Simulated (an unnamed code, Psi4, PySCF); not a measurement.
Gas-phase reaction in SMILES: NC1C[CH]CC1 → [NH]C1CCCC1

Property: isomerisation energy (electronic), in kcal/mol. Conventions: UHF or UKS for open shells; LANL2DZ all-electron up to Ne; non-relativistic; frozen cores in correlated levels; six Cartesian d functions in 6-31G* and its kin unless marked 5d; no dispersion term unless named; no spin-orbit coupling. Basis-set limits of correlation are two-point, X^-3; Hartree-Fock from the larger set. The bracket is a focal-point correction in the basis named. Ab initio and DFT rows: single points at B3LYP-D3(BJ) geometries (unnamed code).

Coupled cluster (unnamed code) is a level with limits of its own, used here on species with T1 under 0.025 (0.045 for open shells) and stable references: RI-MP2/CBS(cc-pVTZ,cc-pVQZ)+[CCSD(T)-MP2]/cc-pVTZ.

Value to compare with, RI-MP2/CBS(cc-pVTZ,cc-pVQZ)+[CCSD(T)-MP2]/cc-pVTZ (unnamed code): 3.8 kcal/mol.

```json
[
 {"level": "HF/LANL2DZ", "program": "unnamed code", "isomerisation energy (electronic) (kcal/mol)": "-0.4", "difference": "-4.2"},
 {"level": "BLYP/6-31G*", "program": "unnamed code", "isomerisation energy (electronic) (kcal/mol)": "-0.9", "difference": "-4.7"},
 {"level": "BP86/def2-SVP", "program": "PySCF", "isomerisation energy (electronic) (kcal/mol)": "4.4", "difference": "0.6"},
 {"level": "B3LYP/6-31G*", "program": "unnamed code", "isomerisation energy (electronic) (kcal/mol)": "-0.4", "difference": "-4.2"},
 {"level": "B3LYP/cc-pVDZ", "program": "unnamed code", "isomerisation energy (electronic) (kcal/mol)": "2.4", "difference": "-1.4"},
 {"level": "PBE0/6-31G*", "program": "unnamed code", "isomerisation energy (electronic) (kcal/mol)": "0.7", "difference": "-3.1"},
 {"level": "M06-2X/6-31G* (5d)", "program": "PySCF", "isomerisation energy (electronic) (kcal/mol)": "0.9", "difference": "-2.9"},
 {"level": "wB97X-D/6-31G*", "program": "Psi4", "isomerisation energy (electronic) (kcal/mol)": "0.3", "difference": "-3.5"},
 {"level": "MP2/3-21G", "program": "unnamed code", "isomerisation energy (electronic) (kcal/mol)": "-0.8", "difference": "-4.6"},
 {"level": "B3LYP-D3(BJ)/def2-TZVPD", "program": "unnamed code + dftd3", "isomerisation energy (electronic) (kcal/mol)": "3.1", "difference": "-0.7"}
]
```

1 of the 9 habitual levels lie above RI-MP2/CBS(cc-pVTZ,cc-pVQZ)+[CCSD(T)-MP2]/cc-pVTZ (unnamed code); their mean absolute difference is 3.2 kcal/mol, the median 3.5.

The levels are drawn from those run, B3LYP/6-31G* more often than the rest, none by its result; left out are runs that failed, that the program found above a lower state of the same kind, or whose <S^2> lies over 0.5 above the pure value.
